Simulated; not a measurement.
Reactions of C$_{3}$H$_{4}$F$_{2}$ (`C=CC(F)F`).

Calculated with an electronic-structure code (gas phase, PBE0-D4/def2-TZVP geometries, no zero-point term in ΔE). CBS: MP2 limit from def2 TZ/QZ plus the TZ coupled-cluster correction, frozen cores. This one scheme is used for every species. DFT in def2-TZVPP. Elements past krypton have def2 core potentials. For Te outer-core shells are correlated without core-valence functions, which leaves a few kJ/mol of doubt a bond. One conformer a species, not always the lowest. Close contacts that the SMILES don't draw, and that count in the energies: O···B 1.68 Å in `BCO`.

```csv
reaction,PBE-D4 (kJ/mol),MP2/CBS(def2) (kJ/mol),ωB97X-V (kJ/mol),CCSD(T)/CBS(def2) (kJ/mol)
`C=CC(F)F` + H₂O → `C=CC(O)F` + H–F,-5,-11,-3,-7
`C=CC(F)F` + `BCO` → `BCOC(F)F` + `C=C`,5,5,-7,-1
`C=CC(F)F` + H₂ → `C=CCF` + H–F,-57,-74,-55,-69
`C=CC(F)F` + `[SiH3][TeH]` → `C=C[Te][SiH3]` + `FCF`,14,4,24,14
`C=CC(F)F` + `BN[SiH2][SiH3]` → `BN(C=C)[SiH2][SiH3]` + `FCF`,17,19,26,24
`C=CC(F)F` + `C#CC` → `CC#CC(F)F` + `C=C`,5,12,12,13
```

Largest T1 diagnostic: 0.014, for `BN(C=C)[SiH2][SiH3]`.

Wall-clock times of runs on species here: PBE0-D4/def2-TZVP vibrational analysis (15 runs), 0.15 s to 2.6 min each. They ran on 2 to 4 threads of various AMD EPYC and Arm Neoverse processors (where recorded), plus one NVIDIA H100 GPU for one of the runs. Some shared hosts and GPUs; development build.
